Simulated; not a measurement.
Cost and result up the ladder for (CuMe)2 ring (C₂H₆Cu₂) (10 atoms). Charge 0, multiplicity 1. Geometry: PBE0-D4/def2-SVP.

```csv
atom,x (Å),y (Å),z (Å)
Cu1,-0.628,-0.257,-0.804
C2,-0.724,1.672,0.461
Cu3,0.685,0.317,0.901
C4,0.716,-1.683,-0.476
H5,-0.272,2.640,0.187
H6,-1.396,1.839,1.319
H7,-1.445,1.477,-0.392
H8,0.246,-2.645,-0.213
H9,1.369,-1.848,-1.350
H10,1.449,-1.512,0.368
```

The program on 4 threads of Arm Neoverse V2 on a shared host. Times are rough, and most runs start from the orbitals of an earlier one. CAM-B3LYP-D4/def2-TZVP serves as the yardstick here, not as an exact answer. Differences are given only for rows in sets of like size (and for xTB, whose basis is part of the method), since another set adds its own error. Binding counts from free atoms at the same level (Cu doublet, C triplet, H doublet; other spins of the atoms weren't run), without zero-point energy or a counterpoise term.

HSE06 is defined as in plane-wave codes, on full-range PBE exchange. Correlated methods freeze 20 core orbitals.

Correlated methods converge slowly with the basis.

```
                            level  functions  wall time  binding energy per atom (eV)  difference from CAM-B3LYP-D4/def2-TZVP (eV)
                  PBE-D4/def2-SVP        120      1.4 s                          3.39                                            –
                 PBE0-D4/def2-SVP        120      1.8 s                          3.30                                            –
                     HF/def2-TZVP        188      2.3 s                          2.25                                        -0.96
                 PBE-D4/def2-TZVP        188      2.3 s                          3.27                                         0.06
                BLYP-D4/def2-TZVP        188      2.8 s                          3.19                                        -0.02
                PBE0-D4/def2-TZVP        188      3.4 s                          3.20                                        -0.01
               HSE06-D4/def2-TZVP        188      3.4 s                          3.20                                        -0.01
               BHLYP-D4/def2-TZVP        188      3.8 s                          3.09                                        -0.12
           CAM-B3LYP-D4/def2-TZVP        188        4 s                          3.21                                         0.00
r2SCAN-D4/def2-TZVP (with forces)        188      5.5 s                          3.25                                         0.04
                 B97M-V/def2-TZVP        188       10 s                          3.21                                         0.01
                CCSD(T)/def2-TZVP        188       64 s                          3.11                                        -0.10
```
